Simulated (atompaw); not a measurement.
**PBE PAW (atompaw) dataset for californium (Cf), scalar-relativistic all-electron reference.**

Input for atompaw 4.2.0.5:

```
Cf 98
GGA-PBE scalarrelativistic loggrid 2001 logderivrange -8 5 326
7 7 6 5 0 0
7 0 0
7 1 0
6 2 0
5 3 9
0 0 0
c
c
c
c
c
v
v
c
c
c
c
v
v
c
c
c
v
c
c
2
3.00 2.90 2.05 1.90
n
n
y
-0.1
n
custom polynom gramschmidtortho besselshape
bessel
2.40
2.25
2.00
3.00
3.00
3.00
PWSCFOUT
UPFDX 0.0125d0 UPFXMIN -7.d0 UPFZMESH 98.d0
END
```

Command:

```bash
atompaw < Cf.input > Cf.log
```

Resulting log (summary file):

```
Completed calculations for Cf (AE)

 Exchange-correlation type: GGA, Perdew-Burke-Ernzerhof

 Radial integration grid is logarithmic
 r0 =   7.1089769E-05 h =   6.9667973E-03   n =      2001 rmax =   8.0000000E+01

 Scalar relativistic calculation

 AEatom converged in  36 iterations
   nz     =  98.00
   delta  =       3.252636007732E-16

 All Electron Orbital energies:
  n  l      occupancy      energy
  1  0      2.0000000E+00 -9.9859765E+03
  2  0      2.0000000E+00 -1.9154582E+03
  3  0      2.0000000E+00 -4.9483020E+02
  4  0      2.0000000E+00 -1.3221213E+02
  5  0      2.0000000E+00 -3.1795005E+01
  6  0      2.0000000E+00 -6.2322957E+00
  7  0      0.0000000E+00 -1.7590590E+00
  2  1      6.0000000E+00 -1.5505258E+03
  3  1      6.0000000E+00 -3.9513412E+02
  4  1      6.0000000E+00 -9.9775266E+01
  5  1      6.0000000E+00 -2.1477861E+01
  6  1      6.0000000E+00 -3.7792280E+00
  7  1      0.0000000E+00 -1.2414305E+00
  3  2      1.0000000E+01 -3.1767555E+02
  4  2      1.0000000E+01 -7.0282760E+01
  5  2      1.0000000E+01 -1.1486586E+01
  6  2      0.0000000E+00 -1.7166742E+00
  4  3      1.4000000E+01 -4.0079550E+01
  5  3      9.0000000E+00 -2.4148317E+00

 Total energy
   Total                    :   -65888.22908861456381

 ---
 Completed calculations for Cf (SC)

 Exchange-correlation type: GGA, Perdew-Burke-Ernzerhof

 Radial integration grid is logarithmic
 r0 =   7.1089769E-05 h =   6.9667973E-03   n =      2001 rmax =   8.0000000E+01

 Scalar relativistic calculation

 SCatom converged in   4 iterations
   nz     =  98.00
   delta  =       2.653532699521E-16

 Valence Electron Orbital energies:
  n  l      occupancy      energy
   6  0      2.0000000E+00 -6.2322957E+00
   7  0      0.0000000E+00 -1.7590590E+00
   6  1      6.0000000E+00 -3.7792280E+00
   7  1      0.0000000E+00 -1.2414305E+00
   6  2      0.0000000E+00 -1.7166742E+00

 Total energy
   Total                    :   -65888.22908862736949
   Valence                  :    -1115.68361600018011

 PAW parameters:
       lmax =            2
         rc =    3.0060963207262907
        irc =         1530
   rc_shape =    2.9031823828435805
    rc_vloc =    2.0635431404608924
    rc_core =    1.9113063515172881
   Vloc: truncated form - Vps(r)=A.sin(qr)/r for r<rc
   Projector type: polynomial pseudization + Gram-Schmidt ortho.
   Bessel compensation charge shape zeroed at   2.9032E+00

 Number of basis functions     6
 No.   n  nodes  l      Energy         Cp coeff         Occ
  1    6    5    0   -0.6232296E+01  0.1000000E+01  0.2000000E+01
  2    7    6    0   -0.1759059E+01  0.6622688E+00  0.0000000E+00
  3    6    4    1   -0.3779228E+01  0.1000000E+01  0.6000000E+01
  4    7    5    1   -0.1241430E+01  0.1653653E+01  0.0000000E+00
  5    6    3    2   -0.1716674E+01  0.1000000E+01  0.0000000E+00
  6  999    4    2   -0.1000000E+00  0.8671429E+01  0.0000000E+00

 Eigenvalues of overlap operator (in the basis of projectors):
    1        5.48159620E-01
    2        5.84422234E-01
    3        1.30748928E+00
    4        6.18723433E+00
    5        1.48041558E+02
    6        1.94057264E+02

 Orbital leakage outside PAW augmentation regions
   orb  is_core?  %out_of_sphere
   1 0    T           0.00
   2 0    T           0.00
   3 0    T          -0.00
   4 0    T           0.00
   5 0    T           0.00
   6 0    F           0.11
   7 0    F          47.53
   2 1    T           0.00
   3 1    T           0.00
   4 1    T           0.00
   5 1    T           0.00
   6 1    F           1.47
   7 1    F          76.27
   3 2    T           0.00
   4 2    T           0.00
   5 2    T           0.00
   6 2    F          20.04
   4 3    T           0.00
   5 3    T           0.56

 Summary of PAW energies
   Total valence energy     :  -1115.68362676702031
   Smooth energy            :     10.91274208334883
   One center               :  -1126.59636885036912
   Smooth kinetic           :     20.46272952620054
   Vloc energy              :     -0.14678825968364
   Smooth exch-corr         :    -16.83427644822565
   One-center xc            :  -1041.86517488951176
```

The run took about 8.4 s on one core of a shared server CPU.
